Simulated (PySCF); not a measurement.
C2H6AlClS, SMILES C[S][Al]([CH3])[Cl]. Atoms are numbered in the order given.

```xyz
11

Al    -0.1194     0.3598     0.3445
Cl     0.8036     2.2354     0.0311
C     -1.3273     0.0635     1.8433
H     -2.3313    -0.2337     1.4960
H     -1.4348     0.9757     2.4509
H     -0.9592    -0.7416     2.5016
S      0.3962    -1.1619    -1.1254
C     -0.5762    -2.6176    -0.5366
H     -1.1481    -2.4012     0.3757
H      0.1184    -3.4440    -0.3334
H     -1.2728    -2.9200    -1.3303
```

The structure is a stationary point at B3LYP-D3(BJ)/def2-SVP. The structure was generated by enumeration; whether it is a known compound was not checked. The values are those of a single conformer.

These are CAM-B3LYP/def2-TZVP run with PySCF values and carry that method's errors.

ESP charges are fitted to the potential on shells at 1.4 to 2.0 van der Waals radii. Atomic charges (e):

| atom | Mulliken | IAO | meta-Löwdin | ESP fit | Löwdin |
|---|---|---|---|---|---|
| Al1 | 0.49 | 0.93 | 0.79 | 0.66 | -0.46 |
| Cl2 | -0.25 | -0.37 | -0.34 | -0.28 | 0.27 |
| C3 | -0.58 | -0.81 | -0.65 | -0.45 | -0.50 |
| H4 | 0.14 | 0.16 | 0.13 | 0.11 | 0.14 |
| H5 | 0.15 | 0.16 | 0.14 | 0.08 | 0.14 |
| H6 | 0.14 | 0.16 | 0.13 | 0.11 | 0.14 |
| S7 | -0.19 | -0.22 | -0.21 | -0.36 | 0.41 |
| C8 | -0.34 | -0.48 | -0.37 | -0.10 | -0.49 |
| H9 | 0.14 | 0.15 | 0.12 | 0.03 | 0.11 |
| H10 | 0.14 | 0.16 | 0.13 | 0.10 | 0.11 |
| H11 | 0.14 | 0.16 | 0.13 | 0.10 | 0.11 |
